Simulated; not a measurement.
PBE against PBE0 for [TaO]+. Each level is taken at its own relaxed geometries (where no basis is named, def2-TZVP with def2 ECPs; DFT functionals carry a dispersion term only where D3 is named).

The structure compared is the lowest at PBE0 among those that both levels reach and that pass the checks made (modes over 15 cm⁻¹, clear bonding, no singlet with degenerate open orbitals and, where defined, T1 under 0.022 for singlets or 0.03 for open shells and <S²> within 0.1 of the pure value). Its geometry at PBE0:

```xyz
2

Ta     0.0080    -0.0111    -0.8297
O     -0.0080     0.0111     0.8297
```
Charge +1, spin multiplicity 3.

```tsv
quantity	PBE	r2SCAN	r2SCANh	B3LYP (VWN5)	PBE0	CAM-B3LYP	PBE − PBE0
quintet above triplet (kcal/mol)	86.7	78.4	75.4	80.2	77.2	78.8	+9.5
mean O–Ta bond of the triplet (Å)	1.679	1.670	1.664	1.672	1.660	1.661	+0.019
highest mode of the triplet (cm⁻¹)	1052	1080	1097	1080	1107	1114	-54
```

Energy differences are electronic, without zero-point terms. Open shells are unrestricted. Multiplicity 1 is left out (<S²> = 0.982 at PBE0). The multiplicity alone is fixed; the levels may sit in different spatial states. CCSD(T) was run as well, but none of its ends passes the checks.

PBE0 is itself an approximate functional, so these are differences between two approximations. Differences are taken before rounding.
Like structures have the same bonds, angles within 12° and torsions within 30°; open shells and d-metal species must also agree within 0.045 Å and 12 % in the top mode, and such a diatomic may not be both longer by over 0.015 Å and stiffer by over 3 % at one level, to screen out the grossest mismatches of electronic state.
Spin–orbit coupling is left out, which matters for heavy atoms.
Bonds are judged by distance (1.2 times the sum of covalent radii, 1.32 for bridging hydrogen, 1.5 where pieces are held stiffly; atoms across a flat four-ring of two O, N, S or halogen bridges, and doubly bridged s-block atoms, are not joined).
